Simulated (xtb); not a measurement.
C5H8O2 (SMILES C=CC(=O)OCC), singlet, at a GFN2-xTB geometry. Base run: GFN0-xTB (xtb 6.7.1).

The xtb input:
```
$ xtb mol.xyz --gfn 0 --json

# file mol.xyz
15

C     -2.78272913     0.26722847    -0.79449164
C     -1.60311339    -0.32562220    -0.90234636
C     -0.51433510    -0.04461386     0.05961494
O     -0.58772464     0.71526207     0.99324389
O      0.57615194    -0.76435465    -0.24016661
C      1.71966241    -0.58905099     0.59487150
C      2.53495758     0.62584856     0.17456146
H     -2.96404677     0.96781557     0.00465020
H     -3.58896619     0.07856991    -1.48228869
H     -1.36503831    -1.03463940    -1.68052355
H      1.38674536    -0.47916667     1.63247568
H      2.29716929    -1.50924135     0.48353466
H      2.82638986     0.54068823    -0.86965039
H      1.94573253     1.53026086     0.30492896
H      3.42794140     0.69571350     0.78899554
```

Variants of this job, named by their change:

```tsv
change	ΔE vs base (mEh)	HOMO-LUMO gap (eV)
base	0.000	3.24
acc = 1000	0.000	3.24
etemp = 1000	0.000	3.24
acc = 30	0.000	3.24
```
